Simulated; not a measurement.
Family: Ge29H36 with surface Ge-H replaced by Ge-F. All species are isolated molecules in the gas phase. Each species was relaxed from one start; no search for lower structures was made at this level. All members: neutral, multiplicity 1. Level: PBE-D3(BJ)/def2-SVP.

```csv
species,k (number of F groups),HOMO–LUMO gap (eV)
Ge29H36 nanodot,0,3.88
"Ge29H34(F)2 nanodot, groups spread as far apart as possible",2,withheld
"Ge29H32(F)4 nanodot, groups spread as far apart as possible",4,3.41
"Ge29H30(F)6 nanodot, groups spread as far apart as possible",6,3.24
"Ge29H27(F)9 nanodot, groups spread as far apart as possible",9,2.89
"Ge29H24(F)12 nanodot, groups spread as far apart as possible",12,2.59
```

Fit HOMO–LUMO gap = a + b·x to the 5 complete rows by least squares, with x = k, the number of F groups. Give a, b and the rms residual, and predict the withheld value.

Means of the 5 rows: x̄ = 6.2, ȳ = 3.202 eV. Σ(x − x̄)² = 84.8 and Σ(x − x̄)(y − ȳ) = -9.092, so b = -0.107 and a = ȳ − b·x̄ = 3.865 eV. The rms residual is 0.017 eV. At x = 2 the line gives 3.65 eV. The run for Ge29H34(F)2 nanodot, groups spread as far apart as possible gave 3.45 eV, so the line is off by 0.20 eV, more than twice the rms residual.

Codes: unnamed code.
